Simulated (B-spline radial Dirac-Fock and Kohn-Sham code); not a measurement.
Compton profile of Es⁸¹⁺

System: Es⁸¹⁺ in the configuration 1s2 2s2 2p6 3s2 3p6.

The run's input, task.json:

```json
{"items": [{
  "Z": 99,
  "q": 81,
  "cfg": [[1, 0, 2], [2, 0, 2], [2, 1, 6], [3, 0, 2], [3, 1, 6]],
  "A": 252,
  "rrms": 5.8505,
  "do": ["scatter"],
  "s": [0.0, 0.05, 0.06, 0.08, 0.1, 0.12, 0.15, 0.18, 0.22, 0.27, 0.34, 0.41, 0.51, 0.63, 0.77, 0.95, 1.17, 1.43, 1.76, 2.17, 2.67, 3.28, 4.04],
  "pz": [0, 0.1, 0.2, 0.3, 0.4, 0.5, 0.6, 0.8, 1.0, 1.2, 1.4, 1.6, 1.8, 2.0, 2.5, 3.0, 4.0, 5.0, 7.0, 10.0, 15.0, 20.0, 30.0, 40.0, 60.0, 100.0],
  "hv_scatter": [1000, 2000, 5000, 20000, 50000, 100000, 500000, 1000000]
}]}
```

Run with: `python xray_run.py task.json out`

Method: the impulse approximation on Dirac-Fock densities. Computed with a radial B-spline solver. pz is in atomic units of momentum; subshell profiles are per electron, for a selection of subshells; open shells are spread over both j values by their weights.

| pz | J total | J 1s1/2 | J 2p3/2 | J 3s1/2 | J 3p3/2 |
| --- | --- | --- | --- | --- | --- |
| 0 | 0.4158 | 0.00658 | 0.0138 | 0.0481 | 0.0314 |
| 1 | 0.4146 | 0.00658 | 0.0138 | 0.0475 | 0.0314 |
| 1.2 | 0.4140 | 0.00658 | 0.0138 | 0.0473 | 0.0314 |
| 1.4 | 0.4134 | 0.00658 | 0.0138 | 0.0470 | 0.0314 |
| 1.6 | 0.4126 | 0.00658 | 0.0138 | 0.0467 | 0.0314 |
| 1.8 | 0.4118 | 0.00658 | 0.0138 | 0.0463 | 0.0314 |
| 2 | 0.4109 | 0.00657 | 0.0138 | 0.0459 | 0.0314 |
| 2.5 | 0.4081 | 0.00657 | 0.0138 | 0.0447 | 0.0314 |
| 3 | 0.4047 | 0.00657 | 0.0138 | 0.0433 | 0.0313 |
| 4 | 0.3960 | 0.00656 | 0.0138 | 0.0400 | 0.0311 |
| 5 | 0.3849 | 0.00654 | 0.0138 | 0.0360 | 0.0306 |
| 7 | 0.3559 | 0.00651 | 0.0137 | 0.0275 | 0.0289 |
| 10 | 0.3004 | 0.00644 | 0.0136 | 0.0158 | 0.0239 |
| 15 | 0.2052 | 0.00626 | 0.0129 | 0.00583 | 0.0127 |
| 20 | 0.1398 | 0.00603 | 0.0116 | 0.00421 | 0.00492 |
| 30 | 0.08175 | 0.00544 | 0.00796 | 0.00321 | 0.00168 |
| 40 | 0.05225 | 0.00475 | 0.00464 | 0.00118 | 0.00153 |
| 60 | 0.02143 | 0.00338 | 0.00130 | 0.000152 | 0.000557 |
| 100 | 0.005662 | 0.00151 | 0.000118 | 0.000108 | 4.86e-05 |

J(0) = 0.4158. The 3p3/2 subshell gives the largest part, 30 %.

Mean momentum ⟨p⟩ by subshell (a.u.): 1s1/2 129, 2s1/2 46.3, 2p1/2 59.5, 2p3/2 45.6, 3s1/2 24.3, 3p1/2 28.5, 3p3/2 24.5.
